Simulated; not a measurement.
fac-MnBr3(THF)3 (C12H24Br3MnO3), 43 atoms. Hardware: 4 threads of AMD EPYC 7R13 on a shared host and a share (37 GiB) of an NVIDIA H100 80GB HBM3.

Correlated methods freeze 47 core orbitals; core or outer-core shells of Br, Mn are correlated, in sets that lack core-valence functions. Single mean-field runs in def2-SVP, def2-TZVP are fitted with def2-universal-jkfit.

Problem. How many basis functions does each of these runs have, and roughly what does it cost? PBE-D4/def2-SVP, charge 0 quintet, energy, from earlier orbitals; LC-ωPBE/def2-TZVP, charge 0 quintet, energy, from earlier orbitals; PBE0-D4/def2-SVP, charge 0 quintet, energy, from earlier orbitals; PBE-D4/def2-TZVP, charge 0 quintet, energy and forces, from earlier orbitals; PBE-D4/def2-SVP, charge 0 quintet, relaxation, 16 steps; PBE0-D4/def2-TZVP, charge 0 quintet, energy, from earlier orbitals; MP2/def2-SVP, charge 0 quintet, energy, from earlier orbitals; r2SCAN-D4/def2-TZVP, charge 0 quintet, energy, from earlier orbitals.

Solution. Other jobs shared the machine, so times can vary by a factor of up to 3.

```json
{"run": "PBE-D4/def2-SVP, charge 0 quintet, energy, from earlier orbitals", "functions": "457", "fitting or Cholesky vectors": "2625", "wall time": "7.5 s", "peak host memory (GiB)": "1"}
{"run": "PBE0-D4/def2-SVP, charge 0 quintet, energy, from earlier orbitals", "functions": "457", "fitting or Cholesky vectors": "2625", "wall time": "10 s", "peak host memory (GiB)": "1"}
{"run": "PBE-D4/def2-TZVP, charge 0 quintet, energy and forces, from earlier orbitals", "functions": "798", "fitting or Cholesky vectors": "2625", "wall time": "12 s", "peak host memory (GiB)": "1.3"}
{"run": "MP2/def2-SVP, charge 0 quintet, energy, from earlier orbitals", "functions": "457", "fitting or Cholesky vectors": "4669", "wall time": "12 s", "peak host memory (GiB)": "1.1"}
{"run": "PBE0-D4/def2-TZVP, charge 0 quintet, energy, from earlier orbitals", "functions": "798", "fitting or Cholesky vectors": "2625", "wall time": "13 s", "peak host memory (GiB)": "1.3"}
{"run": "r2SCAN-D4/def2-TZVP, charge 0 quintet, energy, from earlier orbitals", "functions": "798", "fitting or Cholesky vectors": "2625", "wall time": "14 s", "peak host memory (GiB)": "1.5"}
{"run": "LC-ωPBE/def2-TZVP, charge 0 quintet, energy, from earlier orbitals", "functions": "798", "fitting or Cholesky vectors": "2625", "wall time": "22 s", "peak host memory (GiB)": "1.3"}
{"run": "PBE-D4/def2-SVP, charge 0 quintet, relaxation, 16 steps", "functions": "457", "fitting or Cholesky vectors": "2625", "wall time": "54 s", "peak host memory (GiB)": "0.96"}
```
